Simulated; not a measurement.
Q: These are the eigenvalues of the occupied orbitals of an atom or ion with whole-number occupations (eV). Method: Dirac Kohn-Sham, PBE, spin-unpolarised, spherical densities, point nucleus; computed with a radial shooting solver on a logarithmic mesh with Libxc functionals.

| orbital | eigenvalue |
|---|---|
| 1s1/2 | -115873.7 |
| 2s1/2 | -21670.77 |
| 2p1/2 | -20891.55 |
| 2p3/2 | -17061.76 |
| 3s1/2 | -5499.019 |
| 3p1/2 | -5146.232 |
| 3p3/2 | -4263.758 |
| 3d3/2 | -3707.735 |
| 3d5/2 | -3528.824 |
| 4s1/2 | -1429.920 |
| 4p1/2 | -1271.231 |
| 4p3/2 | -1041.155 |
| 4d3/2 | -789.2060 |
| 4d5/2 | -746.9206 |
| 4f5/2 | -415.9307 |
| 4f7/2 | -404.9142 |
| 5s1/2 | -347.3815 |
| 5p1/2 | -285.8720 |
| 5p3/2 | -231.3765 |
| 5d3/2 | -141.4500 |
| 5d5/2 | -133.3264 |
| 6s1/2 | -83.8442 |
| 6p1/2 | -65.4265 |
| 6p3/2 | -55.5384 |
| 5f5/2 | -40.0722 |
| 5f7/2 | -39.0971 |

Which element is it, and in what charge state? The configuration may be excited. Open shells, if any, are shared by 2j + 1.

A: Z = 92, uranium, charge +4: U4+ in [Rn] 5f2. The list shows which subshells hold electrons but not how many an open one holds; the 1s level, -4258.3 hartree, gives Z - s = 92.3 by -(Z - s)^2/2, which with screening and relativity narrows Z to a few neighbours, and the depths of the outer levels then fix element, charge and occupations together.

The calculation behind this took 0.28 s of wall time on one thread (processor not recorded).
